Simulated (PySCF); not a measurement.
Geometry (Å), X unknown:
```json
{"atom": "X1", "x": "-0.04", "y": "-0.24", "z": "-0.96"}
{"atom": "N2", "x": "-0.04", "y": "-0.25", "z": "1.11"}
{"atom": "C3", "x": "-0.05", "y": "-0.26", "z": "2.27"}
{"atom": "C4", "x": "-0.07", "y": "-0.28", "z": "3.71"}
{"atom": "H5", "x": "-0.33", "y": "-1.29", "z": "4.07"}
{"atom": "H6", "x": "-0.81", "y": "0.44", "z": "4.09"}
{"atom": "H7", "x": "0.92", "y": "0.00", "z": "4.10"}
{"atom": "C8", "x": "-0.05", "y": "-0.25", "z": "-2.95"}
{"atom": "C9", "x": "0.22", "y": "0.79", "z": "-3.75"}
{"atom": "H10", "x": "-0.30", "y": "-1.20", "z": "-3.44"}
{"atom": "H11", "x": "0.48", "y": "1.78", "z": "-3.36"}
{"atom": "H12", "x": "0.20", "y": "0.69", "z": "-4.84"}
```

Total charge 0, multiplicity 1, PBE0-D3(BJ)/def2-SVP geometry.

GIAO shieldings of the other atoms, PBE0, x2c-TZVPall-2c with free s on X and pcSseg-1 elsewhere, two-component X2C with screened spin–orbit coupling, gas phase (PySCF).

```
   atoms  spin-free (ppm)  with spin–orbit (ppm)
      N2             27.7                    3.8
      C3             69.9                   66.4
      C4            182.7                  182.5
      C8             30.6                   38.7
      C9             47.6                   44.2
H5/H6/H7            29.14                  29.40
     H10            24.84                  24.37
 H11/H12            25.44                  25.67
```

The difference holds spin–orbit coupling.

Q: What is X, and roughly what is its own shielding with spin–orbit coupling?

A: X is gold (Au); σ = 11669 ppm at X1. The compound is SMILES C=[CH][Au]<-[N]#CC, C$_{4}$H$_{6}$AuN.

Of two timed runs behind this (inputs of 12 atoms), the shorter took 89 s of wall time and the longer 6.5 min, on one thread of Arm Neoverse V1. The hosts were shared with other jobs, which can slow a run.
